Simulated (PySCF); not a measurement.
## Static response to an electric field

Species: C₇H₆F₃ (charge +1).
Numbering: `[CH:1]#[C:2][C@@H:3]([F:4])[C+:5]([CH2:6][F:7])[C:8](=[CH2:9])[F:10]` (hydrogens: H11 on C1; H12 on C3; H13, H14 on C6; H15, H16 on C9)

Geometry (PBE0-D3(BJ)/def2-SVP, Å), atoms numbered from 1 in this order:
```
atom  x, y, z in Å
C1     1.971    1.445   -1.568
C2     1.783    0.628   -0.691
C3     1.471   -0.315    0.381
F4     1.951    0.072    1.586
C5    -0.027   -0.212    0.343
C6    -0.614    0.676    1.359
F7    -1.930    0.928    1.222
C8    -0.721   -0.969   -0.630
C9    -2.074   -1.020   -0.770
F10    0.041   -1.709   -1.415
H11    2.168    2.160   -2.353
H12    1.822   -1.334    0.139
H13   -0.033    1.619    1.376
H14   -0.405    0.195    2.340
H15   -2.725   -0.405   -0.148
H16   -2.505   -1.701   -1.511
```

Level: PBE0/def2-SVPD (PySCF), static field, nuclei fixed, core orbitals frozen in the response. The polarisability tensor in these axes (au):

```
x   108.56  23.02  -3.77
y    23.02  77.62  -0.33
z    -3.77  -0.33  83.25
```

Task: Give the principal values, the mean and the anisotropy Δα = √{½[(α1 − α2)² + (α2 − α3)² + (α1 − α3)²]}.

Result: Principal values 65.24, 83.06 and 121.14 au; mean 89.81 au = 13.31 Å³ = 14.81 × 10⁻⁴⁰ C²·m²/J; Δα = 49.47 au (55 % of the mean).

Task: What are the principal values of the traceless quadrupole moment, Θ = ½Σq(3rr − r²1), about the centre of nuclear charge?

Result: -12.32, -2.25, 14.57 D·Å. The values depend on the origin, since the species is charged. The electronic extent ⟨r²⟩ about the same centre is 1369 bohr², a root-mean-square distance of 2.28 Å for the 74 electrons.

Task: Give the principal axes and the span of the nuclei along them.

Result: Largest value along (0.88, 0.47, -0.09), where the nuclei span 5.99 Å; middle along (0.04, 0.12, 0.99), 4.32 Å; least along (-0.47, 0.88, -0.08), 3.67 Å. The response follows the extents in order.

Task: In TDDFT the mean static polarisability is Σ f/ω² over all singlet excitations (ω in hartree). How much of it do the 10 lowest give? Their energies (eV) and oscillator strengths: 2.67, 0.0075; 3.24, 0.1221; 4.42, 0.2419; 4.76, 0.0169; 5.14, 0.0184; 5.28, 0.0441; 5.75, 0.0016; 6.07, 0.0015; 6.35, 0.0040; 6.87, 0.0038.

Result: They add up to 21.00 au, 23.4 % of the 89.81 au; the largest single term is 9.16 au, from the state at 4.42 eV. Terms in order: 0.78, 8.62, 9.16, 0.55, 0.52, 1.17, 0.04, 0.03, 0.07, 0.06 au. Higher excitations give the rest. The strengths listed sum to 0.462.

Task: Rayleigh depolarisation ratio (linearly polarised light, static tensor)?

Result: ρ = 3Δα²/(45ᾱ² + 4Δα²) = 7340.9/(362981 + 9787.8) = 0.0197.

Isolated species at its PBE0-D3(BJ)/def2-SVP geometry (one conformer only).

The TDDFT PBE0/def2-SVPD run behind this (16 atoms in its input) took 7.2 min of wall time on one thread (processor not recorded).
